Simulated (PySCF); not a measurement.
In(Cl)2(OH)(OH2) (Cl₂H₃InO₂), SMILES O.[OH][In]([Cl])[Cl] (of its parts, which are bonded in the computed structure), neutral, multiplicity 1.

Geometry optimised at PBE0-D3(BJ)/def2-SVP. The def2 effective core potentials stand for the cores of In; spin–orbit coupling is left out. Other conformers were not sampled.

Two levels are set side by side: PBE/def2-TZVP (PySCF) and M06-2X/def2-TZVP (PySCF). Same geometry, gas phase. Differences are taken from unrounded values.

```
quantity                     M06-2X    PBE  PBE minus M06-2X
---------------------------  ------  -----  ----------------
orbital gap (eV)               9.08   4.35             -4.73
highest occupied level (eV)  -10.28  -7.32              2.96
lowest empty level (eV)       -1.19  -2.97             -1.77
dipole moment (D)              3.00   3.07              0.06
mean polarisability (bohr³)    66.2   72.1               5.9
```

Without exact exchange PBE keeps part of each electron's self-repulsion, which lifts occupied levels and narrows the gap. PBE's more diffuse valence density responds more strongly to a field. Differences between two approximate levels are no errors against the true value.

Rough cost on one machine, each run with all the roots and properties that it gave: M06-2X against PBE about 3 times.
